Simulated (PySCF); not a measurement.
How methods differ on the ionisation energy of Po⁸¹⁺

Po⁸¹⁺ [He] 2s1 [2s1/2^1, M_J = 1/2] → Po⁸²⁺ 1s2, as a difference of total energies. Calculation: PySCF 2.14, in an even-tempered Gaussian basis (16 s from 76 bohr⁻², ratio 2.4; 13 p from 99 bohr⁻², ratio 2.4; 5 d from 300 bohr⁻², ratio 2.6; 4 f from 460 bohr⁻², ratio 2.6); the two-component X2C-1e Hamiltonian. Correlated levels: nothing frozen; the 22 highest virtual spinors dropped. "Screened" scales the spin-orbit matrix elements by Boettger's factors to mimic the two-electron term; Breit and QED terms are absent.

| method | ionisation energy (eV) |
| --- | --- |
| GHF (screened spin-orbit) | 26432.0 |
| GMP2 (screened spin-orbit) | 26432.3 |

For this ion Breit and QED terms and the two-electron picture change, all absent here, outweigh the correlation shift from GHF to GMP2.

For comparison: 26390.4 ± 0.4 eV (theoretical estimate listed by NIST; NIST Atomic Spectra Database, ionization energies).
